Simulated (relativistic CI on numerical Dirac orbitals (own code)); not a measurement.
# Es4+: q coefficients and field-shift factors

Method of calculation: Dirac-Coulomb-Breit CI, KLI orbitals optimised for each configuration, valence Slater integrals scaled by 0.85, P86 correlation energy added to each configuration, derivatives by finite differences, QED left out (own radial code, finite nucleus).

CI space (outside the closed core [Xe] 4f14 5d10 6p6): 5f9 6s2, 5f11, 5f10 6s. The list is cut by size and lacks configurations that can hold low levels.

With x = (α/α₀)² − 1 an excitation energy changes as ω = ω₀ + qx; K = 2q/ω₀ is the relative enhancement. Terms are leading LS components, so labels can repeat. The field-shift factor is F = δν/δ⟨r²⟩ for the transition from the lowest level.

Lowest level 5f9 6s2 6H°_15/2.

| Level | ω₀ (cm⁻¹) | q (cm⁻¹) | F (GHz/fm²) |
| --- | --- | --- | --- |
| 5f9 6s2 4F°_9/2 | 8099.4 | -1862 | 1.03 |
| 5f9 6s2 6F°_11/2 | 8401.4 | 1017 | 1.91 |
| 5f9 6s2 6H°_13/2 | 9417.3 | 9474 | 4.63 |
| 5f9 6s2 6H°_11/2 | 13882.7 | 10320 | 5.68 |
| 5f9 6s2 4D°_3/2 | 14562.6 | -2440 | 2.08 |
| 5f9 6s2 6H°_9/2 | 15397.0 | 10190 | 6.03 |
| 5f9 6s2 6F°_7/2 | 16147.8 | 8269 | 5.58 |
| 5f9 6s2 6H°_7/2 | 17149.4 | 8076 | 5.79 |
| 5f9 6s2 2K°_15/2 | 17435.0 | 2726 | 4.19 |
| 5f9 6s2 6H°_5/2 | 18239.5 | 6493 | 5.49 |
| 5f9 6s2 6F°_5/2 | 19691.5 | 10790 | 7.02 |
| 5f9 6s2 6F°_1/2 | 20117.5 | 8737 | 6.46 |
| 5f9 6s2 4K°_17/2 | 22808.6 | 4805 | 5.77 |
| 5f9 6s2 4M°_21/2 | 23731.8 | 6014 | 6.3 |
| 5f9 6s2 4L°_19/2 | 24389.2 | 5451 | 6.24 |
| 5f9 6s2 4G°_11/2 | 25924.2 | 13060 | 8.84 |
| 5f9 6s2 6F°_9/2 | 25927.4 | 15160 | 9.43 |
| 5f9 6s2 4P°_5/2 | 25966.6 | 4223 | 6.12 |
| 5f9 6s2 4I°_13/2 | 26210.3 | 7370 | 7.24 |
| 5f9 6s2 6F°_3/2 | 27438.4 | 10890 | 8.45 |
| 5f9 6s2 4D°_7/2 | 28033.4 | 8944 | 8.01 |
| 5f9 6s2 4I°_11/2 | 28461.7 | 6155 | 7.29 |
| 5f9 6s2 4F°_9/2 | 29996.4 | 6833 | 7.78 |

At this charge configurations can still be misplaced by up to about 7 % of their energy. Levels and lines within the n = 5 or 6 shells can be off by up to 10 % or somewhat more, and those that change n by about 2 %, since core polarisation is missing.

(1) Which transition from the lowest level has the largest |K|?

## Answers

(1) 5f9 6s2 6H°_13/2 at 9417.3 cm⁻¹, K = 2.01.
